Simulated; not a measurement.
`C[O][InH2]` + `[NH2][Y]([NH2])[OH]` → `C[O][Y]([NH2])[NH2]` + `[OH][InH2]`  (substitution at a C–O bond)

Program: an electronic-structure code. Geometries: PBE0-D4/def2-TZVP. ΔE: electronic, gas phase. CBS: MP2 limit from def2 TZ/QZ plus the TZ coupled-cluster correction, frozen cores. DFT in def2-TZVPP. Elements past krypton have def2 core potentials. For In, Y outer-core shells are correlated without core-valence functions, which leaves a few kJ/mol of doubt a bond. One conformer a species, not always the lowest.

Problem. Is it downhill or uphill in electronic energy at CCSD(T)/CBS, and by how much? (Estimate.)

Solution. The program gave: Downhill: ΔE = -0.06 eV.

Problem. What do these levels give: PBE-D4, BLYP-D4, r2SCAN-D4, PBE0-D4, ωB97M-V, B2PLYP, CAM-B3LYP, HF/def2-SVP, CCSD/def2-SVP, CCSD/def2-TZVPP, HF/def2-QZVPP, SCS-MP2/def2-QZVPP? (An estimate is asked.)

Solution. Computed: PBE-D4 -0.07, BLYP-D4 -0.06, r2SCAN-D4 -0.07, PBE0-D4 -0.07, ωB97M-V -0.06, B2PLYP -0.08, CAM-B3LYP -0.07, HF/def2-SVP -0.04, CCSD/def2-SVP -0.06, CCSD/def2-TZVPP -0.07, HF/def2-QZVPP -0.09, SCS-MP2/def2-QZVPP -0.07 eV.

Largest T1 diagnostic among the species: 0.017.

Leaving LDA and LC-ωPBE aside and taking each functional with its dispersion term where it has one, the values, not all of them listed here, spread over 0.02 eV, from PBE-QIDH to BLYP-D4.

Wall times of runs on species here (5 to 12 atoms): BLYP-D4/def2-TZVPP single point (4 runs), 0.96 to 7.5 s each; CCSD(T)/def2-TZVPP single point (4 runs), 9 s to 13 min each. They ran on 2 to 4 threads of various AMD EPYC and Arm Neoverse processors. The hosts were shared, so the times are rough. The program was a development build.
